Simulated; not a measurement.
Z-matrix (Å, degrees):
```
Si
C 1 1.822
H 1 1.485 2 109.4
H 1 1.485 2 109.6 3 119.3
H 1 1.484 2 108.2 3 -120.1
C 2 1.282 1 164.7 3 138.3
N 2 1.611 1 136.7 3 -66.5
H 6 1.079 2 150.6 1 -16.2
Si 7 1.748 2 118.4 1 78.1
H 9 1.495 7 112.5 2 25.7
H 9 1.488 7 108.4 2 146.8
H 9 1.484 7 107.9 2 -94.8
```

Total charge 0; spin multiplicity 1.

List the r2SCAN/def2-TZVPP orbital energies in eV. (Best estimate.)

The program gave: Occupied: -1791.37, -1790.99, -385.58, -274.95, -274.12, -141.83, -141.43, -96.70, -96.67, -96.67, -96.30, -96.28, -96.27, -25.26, -17.49, -15.63, -14.40, -13.03, -11.16, -10.42, -9.68, -9.38, -9.00, -8.87, -8.17, -7.66, -4.88. Lowest empty: -1.83, -0.57, 0.16, 0.62, 1.12, 1.25, 1.47, 1.71.
